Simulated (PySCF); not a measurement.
Al(Cl)2(OMe) (CH₃AlCl₂O), SMILES C[O][Al]([Cl])[Cl]. Atoms are numbered in the order given.

```xyz
8

Al     0.0920     0.1009    -0.0327
Cl     1.4068     1.6740    -0.3764
Cl    -1.1661     0.1320     1.6326
O      0.0654    -1.1796    -1.1113
C     -0.5858    -2.3927    -1.3150
H     -1.1123    -2.3862    -2.2845
H      0.1443    -3.2194    -1.3381
H     -1.3274    -2.6158    -0.5269
```
Charge 0, spin multiplicity 1.

Geometry optimised at PBE0-D3(BJ)/def2-SVP. The structure was generated by enumeration; whether it is a known compound was not checked. Other conformers were not sampled.

Calculation: PySCF with PBE0/def2-TZVP.

ESP charges are fitted to the potential on shells at 1.4 to 2.0 van der Waals radii. Atomic charges (e):

```tsv
atom	ESP fit	IAO	Mulliken	Löwdin	meta-Löwdin
Al1	0.75	1.14	0.60	-0.69	1.03
Cl2	-0.25	-0.34	-0.23	0.33	-0.31
Cl3	-0.25	-0.36	-0.24	0.31	-0.32
O4	-0.40	-0.67	-0.29	0.09	-0.63
C5	-0.04	-0.19	-0.21	-0.37	-0.10
H6	0.07	0.14	0.12	0.11	0.11
H7	0.07	0.14	0.12	0.11	0.11
H8	0.05	0.13	0.12	0.11	0.10
```
